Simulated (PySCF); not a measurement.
A PySCF script (with the pyscf-properties extension) for the NMR shieldings of `N(CC=C)C(=O)C(F)(F)F`, C₅H₆F₃NO, on a GFN2-xTB geometry:

```python
import basis_set_exchange as bse
import numpy as np
from pyscf import gto, dft
from pyscf.prop import nmr

atoms = """
C    -3.025612    0.272435   -0.221395
C    -1.858856   -0.341625   -0.257619
C    -0.791100   -0.175290    0.782045
N     0.457521    0.264816    0.183603
C     1.533336   -0.527117    0.109257
O     1.645505   -1.642171    0.547861
C     2.710180    0.192481   -0.614858
F     3.739997   -0.606439   -0.851601
F     2.313630    0.707841   -1.795908
F     3.154342    1.233427    0.113113
H    -3.772664    0.118644   -0.980369
H    -3.288703    0.944140    0.579564
H    -1.606456   -1.016065   -1.064054
H    -0.579229   -1.134951    1.262815
H    -1.098830    0.550148    1.539658
H     0.459340    1.168669   -0.266380
"""
names = dict.fromkeys(["C", "N", "O", "F", "H"], "pcSseg-1")
basis = {el: gto.basis.parse(bse.get_basis(n, elements=[el], fmt="nwchem")) for el, n in names.items()}
mol = gto.M(atom=atoms, basis=basis, charge=0, verbose=0)
mf = dft.RKS(mol, xc="PBE0")
mf.grids.level = 2
mf.grids.alignment = dft.numint.BLKSIZE   # the property module wants whole blocks of grid points
mf.conv_tol = 1e-9
mf.kernel()

calc = nmr.RKS(mf)   # GIAO
C = mf.mo_coeff
Co = C[:, mf.mo_occ > 0]
resp = mf.gen_response(singlet=True, hermi=2)
def vind(x):   # induced exchange potential for any number of trial vectors
    d = np.einsum("pi,xij,qj->xpq", C, 2 * x.reshape(-1, C.shape[1], Co.shape[1]), Co, optimize=True)
    return np.einsum("xpq,pi,qj->xij", resp(d - d.transpose(0, 2, 1)), C, Co, optimize=True).ravel()
mo1, _ = nmr.rhf.solve_mo1(calc, with_cphf=vind)
sigma = calc.kernel(mo1)
for i, s in enumerate(sigma):   # ppm
    print("%2d %-2s %9.2f" % (i, mol.atom_pure_symbol(i), np.trace(s) / 3))
```

Question: What does it print?

Answer: 
```
 0 C      61.59
 1 C      42.98
 2 C     140.60
 3 N     134.09
 4 C      27.81
 5 O     -54.85
 6 C      60.57
 7 F     272.02
 8 F     257.59
 9 F     253.41
10 H      26.20
11 H      26.13
12 H      25.66
13 H      26.57
14 H      28.50
15 H      26.54
```

These numbers come from an equivalent density-fitted implementation of the same equations, which agrees with the script to about 0.01 ppm for H and up to a few tenths of a ppm for heavy atoms, so last digits may differ.

Question: Turn these shieldings into chemical shifts. Shifts are taken against calculated references (same method and geometry level): ¹³C (σref 186.93), ¹H (σref 31.72) vs TMS; ¹⁵N (σref 267.73) vs NH3; ¹⁷O (σref 336.08) against H2O; CFCl3 for ¹⁹F (σref 170.95).

Answer: Averaging equivalent atoms: C 4: 159.1; C 1: 143.9; C 6: 126.4; C 0: 125.3; C 2: 46.3; N 3: 133.6; O 5: 390.9; F 7/8/9: -90.1; H 12: 6.05; H 11: 5.59; H 10: 5.52; H 15: 5.18; H 13/14: 4.18 ppm. Unscaled 19F shifts against computed CFCl3 carry errors that often reach 10 to 50 ppm. Unscaled 17O shifts of doubly bonded oxygen tend to come out too high, by tens of ppm or more. Experimental scales use liquid or dissolved standards, which lie at an offset from isolated NH3 (liquid NH3: subtract about 20 ppm) and H2O (liquid H2O: subtract about 36 ppm).

Size and cost of the density-fitted run: 200 basis functions, 2.1 min wall time (100 s CPU) on 1 thread of an Intel Xeon, shared host; peak memory 0.86 GiB.
